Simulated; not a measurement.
The numbers below are computed, except where a source is named.
Rb I, 37 electrons, occupied as [Ar] 3d10 4s2 4p5.75 5s1 6s0.25 (fractional occupations, a model configuration). Level of theory: Dirac Kohn-Sham, BP86, spin-unpolarised, spherical densities, finite nucleus; open shells fill j = l - 1/2 first; Fermi nuclear charge, rms radius 4.2036 fm (a radial shooting solver on a logarithmic mesh with Libxc functionals).

Radial electron density D(r) = 4 pi r^2 rho(r):

| r (bohr) | D(r) (e/bohr) |
|---|---|
| 0.004304 | 6.967 |
| 0.006023 | 11.72 |
| 0.008361 | 18.54 |
| 0.01161 | 27.46 |
| 0.01611 | 37.16 |
| 0.02255 | 44.71 |
| 0.0313 | 46.10 |
| 0.04345 | 41.59 |
| 0.06031 | 38.50 |
| 0.08372 | 45.16 |
| 0.1172 | 55.07 |
| 0.1626 | 49.33 |
| 0.2258 | 33.97 |
| 0.3134 | 34.14 |
| 0.4386 | 38.94 |
| 0.6088 | 25.29 |
| 0.8452 | 10.28 |
| 1.173 | 6.784 |
| 1.642 | 5.212 |
| 2.279 | 2.188 |
| 3.164 | 0.6119 |
| 4.392 | 0.2861 |
| 6.146 | 0.1337 |
| 8.532 | 0.03650 |
| 11.84 | 0.02465 |
| 16.44 | 0.01843 |
| 23.01 | 0.003305 |

D(r) has 4 maxima, at r = 0.0282, 0.126, 0.411, 12.6 bohr, and minima at 0.0584, 0.263, 10.9 bohr, inside which lie 2.08, 11.04, 36.80 electrons.

The run behind this took 0.14 s of wall time on one thread (processor not recorded).
